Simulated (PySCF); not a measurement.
A simulated first-order isotropic EPR spectrum at 9.501 GHz has these lines.

| field (mT) | relative intensity |
| --- | --- |
| 329.15 | 1 |
| 329.30 | 1 |
| 331.40 | 1 |
| 331.55 | 1 |
| 333.32 | 2 |
| 333.47 | 2 |
| 333.59 | 2 |
| 333.74 | 2 |
| 335.57 | 2 |
| 335.72 | 2 |
| 335.84 | 2 |
| 335.99 | 2 |
| 337.48 | 1 |
| 337.64 | 1 |
| 337.76 | 4 |
| 337.91 | 4 |
| 338.03 | 1 |
| 338.18 | 1 |
| 339.73 | 1 |
| 339.88 | 1 |
| 340.01 | 4 |
| 340.16 | 4 |
| 340.28 | 1 |
| 340.43 | 1 |
| 341.92 | 2 |
| 342.07 | 2 |
| 342.20 | 2 |
| 342.35 | 2 |
| 344.17 | 2 |
| 344.32 | 2 |
| 344.45 | 2 |
| 344.60 | 2 |
| 346.36 | 1 |
| 346.51 | 1 |
| 348.61 | 1 |
| 348.76 | 1 |

(1) Find the g value from the centre of the pattern.

(2) Take the pattern apart into splittings.

(3) The radical has the formula C8H8Cl. Propose a structure, and say which nuclei carry the couplings.

Answers

(1) The pattern is symmetric about 338.96 mT, so g = hν/(μB·B0) = 9501/(13.99624 × 338.96) = 2.0027, a shift of +0.4 × 10⁻³ from the free-electron value.

(2) The first two lines at either end are about 0.15 mT apart, which is the smallest coupling, and their intensity ratio 1:1 counts the nuclei that share it. In full: a 1:2:1 triplet of 4.44 mT (124 MHz), from 2 nuclei of spin 1/2; a 1:2:1 triplet of 4.17 mT (117 MHz), from 2 nuclei of spin 1/2; a 1:1 doublet of 2.25 mT (63 MHz), from 1 nucleus of spin 1/2; a 1:1 doublet of 0.15 mT (4 MHz), from 1 nucleus of spin 1/2. Check: Σ 2nI·a is the distance from the first to the last line, 19.61 mT.

(3) The pattern alone needn't single out one isomer; the structure behind this simulation is `C1[CH]CC1C#C/C=C/Cl` [radical], numbered [Cl:1]/[CH:2]=[CH:3]/[C:4]#[C:5][CH:6]1[CH2:7][CH:8][CH2:9]1 (hydrogens: H10 on C2; H11 on C3; H12 on C6; H13, H14 on C7; H15 on C8; H16, H17 on C9). 4.44 mT: 1H at H14/H17 (β, 2 bonds from C8; computed sign +); 4.17 mT: 1H at H13/H16 (β, 2 bonds from C8; computed sign +); 2.25 mT: 1H at H15 (α, 1 bond from C8; computed sign −); 0.15 mT: 1H at H12 (γ, 3 bonds from C8; computed sign −). The Mulliken spin populations are largest on C8 (+1.01), C9 (-0.09) and C7 (-0.09). No atom but C8 exceeds +0.15. The positive populations add up to 1.23 and the negative ones to -0.23, together 2S = 1. The angles at C8 add up to 359.7°, so it is planar; its axial dipolar tensor and the negative coupling of its proton fit spin in a p orbital normal to that plane.

Method used: UKS B3LYP, pcH-1 on C Cl H, non-relativistic, mean-field spin-orbit, GIAO in PySCF. Isolated species at its GFN2-xTB geometry, gas phase. The geometry wasn't refined by DFT: couplings that depend on bond lengths, twists or pyramidal angles can differ widely from those at the functional's own minimum. Stability of the SCF solution: not tested.

Nuclei that the bonding pattern makes equivalent are averaged, as if the motion that swaps them (rotation, inversion, ring flip) were fast.

First-order positions only. To second order lines move to lower field by a²/(2B0)·[J(J+1) − M²], with J the total spin of the equivalent nuclei and M its projection: up to 0.06 mT for the 4.44 mT coupling at this field, and inner lines split by J.

Rare isotopes and splittings under 0.04 mT were left out of the simulation.

The PySCF run behind this (17 atoms in its input) needed 1.9 min (wall time) on one thread of Arm Neoverse V2, with a peak memory of 1.1 GiB. The host was shared, so the time is rough.
